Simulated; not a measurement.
Series Mo(O)2X2: binding per atom (eV) at several levels, gas phase, relaxed structures. Core potentials for Mo in the def2 sets, no spin–orbit coupling. Binding counts from free atoms in the multiplicity of their measured ground term, without zero-point energy. Names give formal oxidation states. The structures are stationary points that may keep the symmetry of their start. Remarks come from the PBE and PBE0 runs and from stability tests at other levels; not every state was tested.

```
                      species    state          geometry  PBE-D4/def2-SVP  PBE-D4/def2-TZVP  r2SCAN-D4/def2-TZVP  PBE0-D4/def2-SVP  PBE0-D4/def2-TZVP                        remarks
            MoO2Cl2 (MoCl2O2)  singlet   PBE-D4/def2-SVP             4.64              4.57                 4.25              4.08               4.05  restricted SCF unstable in HF
                       MoO2F2  singlet   PBE-D4/def2-SVP             5.27              5.14                 4.78              4.61               4.54                              –
           MoO2(OH)2 (MoO4H2)  singlet  PBE0-D4/def2-SVP             4.78              4.72                 4.46              4.32               4.29                              –
        MoO2(NH2)2 (MoN2O2H4)  singlet  PBE0-D4/def2-SVP             4.30              4.26                 4.02              3.96               3.94                              –
MoO2(CH2SiH3)2 (C2H10MoO2Si2)  singlet   PBE-D4/def2-SVP             3.85              3.83                 3.75              3.69               3.68                              –
    MoO2(NMe2)2 (C4H12MoN2O2)  singlet   PBE-D4/def2-SVP             4.32              4.26                 4.11              4.14               4.09                              –
      MoO2(OiPr)2 (C6H14MoO4)  singlet   PBE-D4/def2-SVP             4.50              4.44                 4.31              4.33               4.28                              –
      MoO2(OtBu)2 (C8H18MoO4)  singlet   PBE-D4/def2-SVP             4.48              4.43                 4.31              4.34               4.29                              –
```

Problem. Estimate the rows for MoO2Br2 (MoBr2O2) (singlet, B3LYP-D4/def2-SVP geometry); MoO2(CH3)2 (C2H6MoO2) (singlet, r2SCAN-D4/def2-SVP geometry); MoO2(NHtBu)2 (C8H20MoN2O2) (singlet, PBE-D4/def2-SVP geometry).

Solution. 
| species | state | geometry | PBE-D4/def2-SVP | PBE-D4/def2-TZVP | r2SCAN-D4/def2-TZVP | PBE0-D4/def2-SVP | PBE0-D4/def2-TZVP | remarks |
| --- | --- | --- | --- | --- | --- | --- | --- | --- |
| MoO2Br2 (MoBr2O2) | singlet | B3LYP-D4/def2-SVP | 4.42 | 4.36 | 4.06 | 3.88 | 3.85 | restricted SCF unstable in HF |
| MoO2(CH3)2 (C2H6MoO2) | singlet | r2SCAN-D4/def2-SVP | 4.31 | 4.27 | 4.11 | 4.07 | 4.04 | – |
| MoO2(NHtBu)2 (C8H20MoN2O2) | singlet | PBE-D4/def2-SVP | 4.36 | 4.32 | 4.19 | 4.24 | 4.19 | – |

Timing: 130 timed runs behind this (inputs of 5 to 33 atoms) needed 0.7 s to 4.2 min of wall time each (median 9.8 s), on 2 to 4 threads of various AMD EPYC, Arm Neoverse and Intel Xeon processors, plus one NVIDIA H100 GPU for 11 of the runs. Among them: PBE-D4/def2-SVP single point (17 runs, 5 to 33 atoms), 0.7 to 48 s each on 2 to 4 threads, plus one NVIDIA H100 GPU for one of the runs; PBE0-D4/def2-SVP single point (17 runs, 5 to 33 atoms), 0.8 s to 4.2 min each on 2 to 4 threads, plus one NVIDIA H100 GPU for one of the runs; PBE0-D4/def2-TZVP single point (30 runs, 5 to 33 atoms), 1.4 s to 2.3 min each on 2 to 4 threads, plus one NVIDIA H100 GPU for 3 of the runs; PBE0-D4/def2-SVP relaxation (2 runs, 7 to 9 atoms), 20 to 46 s each on 2 to 4 threads. This isn't a like-for-like benchmark. The hosts and some GPUs were shared, and the program was a development build.
